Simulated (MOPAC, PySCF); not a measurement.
C₄H₁₂IInN₂, SMILES `C[N]([In]([N](C)C)[I])C` (C–N–In–I torsion -178°, I–In–N–C torsion 2°), neutral singlet in the gas phase. 

Cartesian coordinates (Å):
SMILES: [I][In]([N](C)C)[N](C)C
```xyz
20

C      1.8590     1.3284     0.8000
N      1.7960     0.2482    -0.1453
C      3.0702    -0.1107    -0.7058
In     0.1017    -0.7313    -0.6404
I      0.3806    -2.7359    -2.3956
N     -1.7796    -0.3775     0.0005
C     -2.8901    -1.1831    -0.4281
C     -2.1351     0.6544     0.9353
H      2.5153     1.0892     1.6628
H      0.8664     1.5724     1.2081
H      2.2597     2.2571     0.3425
H      3.5358     0.7378    -1.2487
H      3.7921    -0.4281     0.0751
H      2.9727    -0.9428    -1.4198
H     -3.6727    -0.5734    -0.9253
H     -2.5707    -1.9546    -1.1457
H     -3.3788    -1.7035     0.4217
H     -2.8823     1.3567     0.5108
H     -1.2622     1.2551     1.2320
H     -2.5781     0.2416     1.8658
```
Charge 0, multiplicity 1.

All levels are single points at this geometry (PBE0-D3(BJ)/def2-SVP); Pople sets use spherical d functions. Orbital energies aren't observables, and empty levels follow the basis.

SVWN5/6-31G* (LANL2DZ on I, In) in PySCF gives gap (eV) = 2.39.

Estimate the gap (eV) from each of these levels: PBE-D3(BJ)/def2-TZVP in PySCF; ωB97X-D3(BJ)/def2-TZVP in PySCF; B3LYP/6-311+G** (LANL2DZ on I, In) in PySCF; B3LYP/6-31G* (LANL2DZ on I, In) in PySCF; HF/6-31G* (LANL2DZ on I, In) in PySCF; AM1 in MOPAC; PM3 in MOPAC; PM7 in MOPAC.


```
level                                        gap (eV)
-------------------------------------------  --------
PBE-D3(BJ)/def2-TZVP in PySCF                    2.39
ωB97X-D3(BJ)/def2-TZVP in PySCF                  8.91
B3LYP/6-311+G** (LANL2DZ on I, In) in PySCF      4.17
B3LYP/6-31G* (LANL2DZ on I, In) in PySCF         4.11
HF/6-31G* (LANL2DZ on I, In) in PySCF           10.78
AM1 in MOPAC                                     6.67
PM3 in MOPAC                                     6.04
PM7 in MOPAC                                     6.93
```
